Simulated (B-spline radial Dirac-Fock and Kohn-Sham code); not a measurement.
Elastic scattering of 300 eV electrons by neutral tennessine

The computed values come from a B-spline atomic structure program: relativistic (Dirac) partial waves in the static field of the Dirac-Fock atom with Furness-McCarthy exchange, without polarisation or absorption potentials.

```
θ (°)  dσ/dΩ (Å²/sr)  Sherman function
    0           61.6             0.000
    1           60.9             0.001
    2           58.8             0.002
    3           55.6             0.003
    5           46.7             0.005
    7           36.5             0.008
   10           22.7             0.014
   15           8.47             0.028
   20           2.45             0.042
   25          0.459            -0.018
   30          0.168            -0.414
   40          0.497            -0.117
   50          0.244            -0.005
   60         0.0141             0.250
   70         0.0445            -0.527
   80         0.0440            -0.716
   90         0.0368            -0.281
  100         0.0738             0.193
  110         0.0432             0.404
  120        0.00539             0.075
  130         0.0728            -0.222
  140          0.101            -0.165
  150         0.0127            -0.395
  160         0.0885             0.055
  170          0.448             0.013
  180          0.676             0.000
```

The total elastic cross section is 7.60 Å², the first transport cross section 1.06 Å² and the second, weighted with (3/2) sin²θ, 1.28 Å². The mean deflection is ⟨1 − cos θ⟩ = 0.139, and 5.5 % of the collisions scatter beyond 90°.

On this grid of angles the cross section has minima near 30°, 60°, 90°, 120°, 150°, from interference among the few low partial waves with large phase shifts.

Phase shifts modulo π (rad) for κ = −1 to −5: 0.270, 0.556, 1.083, 1.275, 1.010.
